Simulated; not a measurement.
Trend from Tl+ to U+: ionisation energy by Delta-SCF between NIST ground configurations, and size. Calculated with a radial shooting solver on a logarithmic mesh with Libxc functionals: Dirac Kohn-Sham, PBE, spin-unpolarised, spherical densities, point nucleus; open shells are shared between the two j in proportion to 2j + 1.

species  configuration  IE (eV)  NIST (eV)       kind   -e(HOMO) (eV)  outermost  <r> outermost (bohr)
Tl+               [Hg]   20.786     20.428       exp.  16.311 (6s1/2)      6s1/2                  2.39
Pb+           [Hg] 6p1   13.605     15.032       exp.   9.375 (6p3/2)      6p3/2                  3.12
Bi+           [Hg] 6p2   15.425     16.703       exp.  10.824 (6p3/2)      6p3/2                  2.90
Po+           [Hg] 6p3   17.197         19  semi-emp.  12.214 (6p3/2)      6p3/2                  2.72
At+           [Hg] 6p4   18.935      17.88  semi-emp.  13.560 (6p3/2)      6p3/2                  2.57
Rn+           [Hg] 6p5   20.652       19.0     theory  14.877 (6p3/2)      6p3/2                  2.44
Fr+               [Rn]   22.360         22  semi-emp.  16.174 (6p3/2)      6p3/2                  2.32
Ra+           [Rn] 7s1   10.130     10.147       exp.   7.697 (7s1/2)      7s1/2                  4.31
Ac+           [Rn] 7s2   11.918      11.75  semi-emp.   9.258 (7s1/2)      7s1/2                  3.94
Th+       [Rn] 6d1 7s2   12.185       12.1       exp.   9.244 (6d5/2)      7s1/2                  3.72
Pa+       [Rn] 5f2 7s2   13.038       11.9  semi-emp.   9.062 (5f7/2)      7s1/2                  3.76
U+        [Rn] 5f3 7s2   12.265       11.6       exp.   9.911 (7s1/2)      7s1/2                  3.70

Reference values: NIST Atomic Spectra Database (exp. = measured, semi-emp. = semi-empirical, theory = theoretical value adopted there). Spin polarisation and multiplet splitting are left out, so open shells lie too high by an amount that depends on their filling. Sharing an open shell by 2j + 1 raises it above the true ground level by a part of the spin-orbit splitting, which enters the differences from NIST.

Beside tabulated values, note that spin-unpolarised runs miss the spin-polarisation part of the exchange energy of open shells.

Timing: 24 timed runs behind this took 0.17 to 0.23 s of wall time each (median 0.18 s), on one thread (processor not recorded).
